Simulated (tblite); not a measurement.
Species: C4H4ClNSe (charge +1 and doublet state).
Atom-mapped SMILES: `[CH3:1][C:2]1[Se:3][N:4]=[CH:5][C+:6]1[Cl:7]` (hydrogens: H8, H9, H10 on C1; H11 on C5)
Bond orders are those of one Lewis drawing.

Computed with GFN2-xTB (tblite), gas phase: L-BFGS steps from a force-field or distance-geometry start until the largest atomic force falls under 0.01 eV/Å.

At the end of the run (lengths in Å): C2–Se3 1.841, C2–C6 1.399, C6–Cl7 1.675, Se3–N4 1.826, C1–C2 1.476, C1–H10 1.088, N4=C5 1.272, C1–C2–C6 125.8°, C1–C2–Se3 125.2°, Se3–C2–C6 108.9°, C2–C6–Cl7 124.8°, C1–C2–Se3–N4 -179°, C2–Se3–N4–C5 0°, Se3–N4–C5–C6 0°, H8–C1–C2–Se3 -154°, H11–C5–C6–Cl7 0°.

Task: These geometries were met on the way; a selection of coordinates is given. Order them by energy above the end point, lowest first.
A. C2–Se3 1.864, C2–C6 1.394, C6–Cl7 1.689, Se3–N4 1.855, C1–C2 1.482, C1–H10 1.092, N4=C5 1.276, C1–C2–C6 125.7°, C1–C2–Se3 123.9°, Se3–C2–C6 109.3°, C2–C6–Cl7 124.8°, C1–C2–Se3–N4 -150°, C2–Se3–N4–C5 -15°, Se3–N4–C5–C6 8°, H8–C1–C2–Se3 -163°, H11–C5–C6–Cl7 22°
B. C2–Se3 1.838, C2–C6 1.411, C6–Cl7 1.682, Se3–N4 1.835, C1–C2 1.476, C1–H10 1.087, N4=C5 1.272, C1–C2–C6 124.1°, C1–C2–Se3 127.3°, Se3–C2–C6 108.6°, C2–C6–Cl7 124.7°, C1–C2–Se3–N4 -174°, C2–Se3–N4–C5 0°, Se3–N4–C5–C6 -6°, H8–C1–C2–Se3 -151°, H11–C5–C6–Cl7 20°
C. C2–Se3 1.855, C2–C6 1.396, C6–Cl7 1.663, Se3–N4 1.825, C1–C2 1.483, C1–H10 1.084, N4=C5 1.275, C1–C2–C6 126.6°, C1–C2–Se3 125.8°, Se3–C2–C6 107.0°, C2–C6–Cl7 122.4°, C1–C2–Se3–N4 -159°, C2–Se3–N4–C5 -7°, Se3–N4–C5–C6 0°, H8–C1–C2–Se3 -156°, H11–C5–C6–Cl7 22°
D. C2–Se3 1.950, C2–C6 1.494, C6–Cl7 1.749, Se3–N4 1.880, C1–C2 1.510, C1–H10 1.121, N4=C5 1.299, C1–C2–C6 111.0°, C1–C2–Se3 111.0°, Se3–C2–C6 105.4°, C2–C6–Cl7 123.1°, C1–C2–Se3–N4 -118°, C2–Se3–N4–C5 -2°, Se3–N4–C5–C6 2°, H8–C1–C2–Se3 -179°, H11–C5–C6–Cl7 5°
E. C2–Se3 1.866, C2–C6 1.396, C6–Cl7 1.656, Se3–N4 1.784, C1–C2 1.487, C1–H10 1.069, N4=C5 1.291, C1–C2–C6 119.4°, C1–C2–Se3 116.4°, Se3–C2–C6 110.1°, C2–C6–Cl7 127.7°, C1–C2–Se3–N4 -129°, C2–Se3–N4–C5 -7°, Se3–N4–C5–C6 1°, H8–C1–C2–Se3 -178°, H11–C5–C6–Cl7 3°

Result: B (0.123 eV), C (0.240 eV), A (0.419 eV), E (0.797 eV), D (1.460 eV).

```csv
step,E above end (eV),"rms distance from the end, all atoms (Å)",largest force (eV/Å),rms shift of all bonds from the end (Å)
15,0.123,0.166,0.365,0.006
11,0.240,0.261,0.519,0.010
8,0.419,0.338,0.678,0.014
2,0.797,0.437,1.467,0.021
0,1.460,0.463,3.941,0.055
```

Rows stand in the order of the answer.

Time and hardware: the GFN2-xTB geometry optimisation behind this (11 atoms in its input) took 0.22 s on one thread of Arm Neoverse V2, with a peak memory of 0.18 GiB. The host was shared, so the time is rough.
